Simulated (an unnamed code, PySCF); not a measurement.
B(F)3(OMe2) (C2H6BF3O), SMILES COC.FB(F)F (of its parts, which are bonded in the computed structure), neutral, multiplicity 1.

The structure is a stationary point at PBE-D3(BJ)/def2-SVP. The isomer is the one that the SMILES or the coordinates give; other isomers of the formula were not compared.

Vertical ionisation energy (IE) and electron affinity (EA) in eV. Rows of orbital energies are one-electron estimates. Where ΔSCF, EOM or ADC give a negative EA the extra electron is unbound and the value depends on the basis.

```tsv
level	IE	EA
−ε(HOMO), −ε(LUMO), HF/def2-TZVP (PySCF)	13.69	-3.34
−ε(HOMO), −ε(LUMO), PBE/def2-TZVP (PySCF)	7.83	0.18
ΔSCF, PBE0/def2-SVPD (unnamed code), final states of multiplicity 2 and 2	11.83	-1.40
ΔSCF, PBE/def2-SVPD (unnamed code), final states of multiplicity 2 and 2	11.27	-1.22
```

Problem. What vertical singlet–triplet gap does ΔSCF give with PBE0/def2-SVPD (unnamed code) and with PBE/def2-SVPD (unnamed code)? (Estimate from the structure and the level; the computed values follow.)

Solution. 8.28 and 7.67 eV (triplet above singlet where positive).
